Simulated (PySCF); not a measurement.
Geometry:
```json
{"atom": "Ti1", "x (Å)": "0.106", "y (Å)": "-0.014", "z (Å)": "0.004"}
{"atom": "N2", "x (Å)": "0.089", "y (Å)": "-0.006", "z (Å)": "2.252"}
{"atom": "C3", "x (Å)": "0.027", "y (Å)": "0.000", "z (Å)": "3.401"}
{"atom": "C4", "x (Å)": "-0.049", "y (Å)": "0.008", "z (Å)": "4.846"}
{"atom": "H5", "x (Å)": "0.448", "y (Å)": "0.906", "z (Å)": "5.239"}
{"atom": "H6", "x (Å)": "0.450", "y (Å)": "-0.885", "z (Å)": "5.249"}
{"atom": "H7", "x (Å)": "-1.101", "y (Å)": "0.008", "z (Å)": "5.165"}
{"atom": "N8", "x (Å)": "0.051", "y (Å)": "-0.011", "z (Å)": "-2.245"}
{"atom": "C9", "x (Å)": "-0.017", "y (Å)": "0.000", "z (Å)": "-3.393"}
{"atom": "C10", "x (Å)": "-0.101", "y (Å)": "0.011", "z (Å)": "-4.838"}
{"atom": "H11", "x (Å)": "-0.736", "y (Å)": "-0.818", "z (Å)": "-5.181"}
{"atom": "H12", "x (Å)": "0.904", "y (Å)": "-0.104", "z (Å)": "-5.268"}
{"atom": "H13", "x (Å)": "-0.531", "y (Å)": "0.963", "z (Å)": "-5.180"}
{"atom": "F14", "x (Å)": "1.844", "y (Å)": "-0.012", "z (Å)": "0.381"}
{"atom": "F15", "x (Å)": "-1.635", "y (Å)": "-0.020", "z (Å)": "0.377"}
{"atom": "F16", "x (Å)": "0.106", "y (Å)": "1.726", "z (Å)": "-0.371"}
{"atom": "F17", "x (Å)": "0.115", "y (Å)": "-1.753", "z (Å)": "-0.375"}
```

Geometry: PBE0-D3(BJ)/def2-SVP; GIAO shifts from PySCF 2.14.0 with density-fitted response routines, gas phase, non-relativistic, averaged over equivalent atoms.

At PBE0/pcSseg-1 (pcSseg-2 on Ti) (273 basis functions):
```
               atoms  δ (ppm)
                 Ti1  -1067.9
               N2/N8    263.9
               C3/C9    118.9
              C4/C10      1.1
H5/H6/H7/H11/H12/H13     2.09
     F14/F15/F16/F17    287.4
```

References, each an isolated molecule treated in the same way: ⁴⁹Ti (-940.31 ppm) vs TiCl4; ¹⁵N (265.67 ppm) against NH3; TMS for ¹³C (184.41 ppm), ¹H (31.27 ppm); ¹⁹F (177.25 ppm) vs CFCl3.

Task: Estimate the result of repeating the calculation with PBE/pcSseg-1 (pcSseg-2 on Ti).

Result: 
| atoms | δ at PBE/pcSseg-1 (pcSseg-2 on Ti) | change |
| --- | --- | --- |
| Ti1 | -953.4 | +114.5 |
| N2/N8 | 264.3 | +0.4 |
| C3/C9 | 114.7 | -4.2 |
| C4/C10 | 0.6 | -0.5 |
| H5/H6/H7/H11/H12/H13 | 2.03 | -0.06 |
| F14/F15/F16/F17 | 298.8 | +11.4 |

Shifts are taken against calculated references (same method and geometry level): ⁴⁹Ti (σref -987.14) vs TiCl4; NH3 for ¹⁵N (σref 265.06); ¹³C (σref 180.03), ¹H (σref 31.20) vs TMS; ¹⁹F (σref 144.73) vs CFCl3.

The largest change is at Ti1 (Ti bonded to 4 F, 2 N). Cost: 273 basis functions.

Unscaled 19F shifts against computed CFCl3 carry errors that often reach 10 to 50 ppm. Experimental scales use liquid or dissolved standards, which lie at an offset from isolated NH3 (liquid NH3: subtract about 20 ppm). Unscaled 15N shifts of sp2 nitrogen come out 20 to 40 ppm too high even then.

Wall-clock times with 17 atoms in the input: PBE/pcSseg-1 Ti:pcSseg-2 NMR shielding, 45 s; PBE0/pcSseg-1 Ti:pcSseg-2 NMR shielding, 45 s. They ran on 2 threads of Intel Xeon 6975P-C. This isn't a like-for-like benchmark. The hosts were shared, so the times are rough.
